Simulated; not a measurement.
Values are calculated unless marked as measured or tabulated.
Neutral roentgenium, 111 electrons, occupied as [Rn] 5f14 6d10 7s1 (a chosen configuration; the ground configuration is not known).

Code: a radial shooting solver on a logarithmic mesh with Libxc functionals. Model: non-relativistic Kohn-Sham, r2SCAN, spin-polarised, spherical densities, point nucleus; open shells are filled with parallel spins first (spin-orbit coupling, left out, can overturn this in heavy ions); meta-GGA in the generalised Kohn-Sham scheme; relativity is left out, which matters for an element this heavy.

Energy parts (eV):
total: -1090690.03
kinetic: 1090510.12
electron-nucleus: -2585987.11
Hartree: 420917.68
exchange-correlation: -16130.71

Orbitals (lengths in bohr, moments of r in powers of bohr; r(max) is where P^2 peaks):
orbital,occ.,eigenvalue (eV),<r>,r(max)
1s up,1,-148469.7,0.01361,0.009041
1s down,1,-148469.7,0.01361,0.009041
2s down,1,-26792.13,0.05656,0.04865
2s up,1,-26792.12,0.05656,0.04865
2p down,3,-26073.15,0.04760,0.03759
2p up,3,-26073.15,0.04760,0.03759
3s up,1,-7205.046,0.1388,0.1300
3s down,1,-7205.045,0.1388,0.1300
3p up,3,-6839.449,0.1311,0.1213
3p down,3,-6839.448,0.1311,0.1213
3d down,5,-6156.580,0.1128,0.09394
3d up,5,-6156.579,0.1128,0.09394
4s up,1,-2023.175,0.2864,0.2765
4s down,1,-2023.172,0.2864,0.2765
4p up,3,-1842.815,0.2834,0.2720
4p down,3,-1842.812,0.2834,0.2720
4d up,5,-1504.225,0.2747,0.2580
4d down,5,-1504.224,0.2747,0.2580
4f up,7,-1028.635,0.2534,0.2120
4f down,7,-1028.635,0.2534,0.2120
5s up,1,-489.1223,0.5620,0.5426
5s down,1,-489.1141,0.5620,0.5426
5p up,3,-410.0486,0.5756,0.5511
5p down,3,-410.0397,0.5756,0.5511
5d up,5,-266.5802,0.6084,0.5691
5d down,5,-266.5694,0.6084,0.5691
5f up,7,-84.1128,0.6985,0.6072
5f down,7,-84.0996,0.6985,0.6072
6s down,1,-73.3337,1.197,1.103
6s up,1,-73.3200,1.197,1.103
6p down,3,-47.8011,1.304,1.175
6p up,3,-47.7920,1.306,1.175
6d up,5,-8.9582,1.783,1.418
6d down,5,-8.7765,1.754,1.415
7s up,1,-4.1783,3.652,3.010
7s down,0,-2.8926,3.693,2.956

The highest occupied level is 7s up at -4.178 eV. The spin density at the nucleus is 16.10 e/bohr^3 (1s 0.05, 2s 0.03, 3s 0.03, 4s 0.00, 5s -0.02, 6s 0.16, 7s 15.85). Virial ratio -V/T = 2.00016. The electron density at the nucleus is 9.932e+05 e/bohr^3. The density falls to 0.001 e/bohr^3 at r = 4.56 bohr. Spin moment in Bohr magnetons: 1.

The run behind this needed 0.43 s of wall time on one thread (processor not recorded).
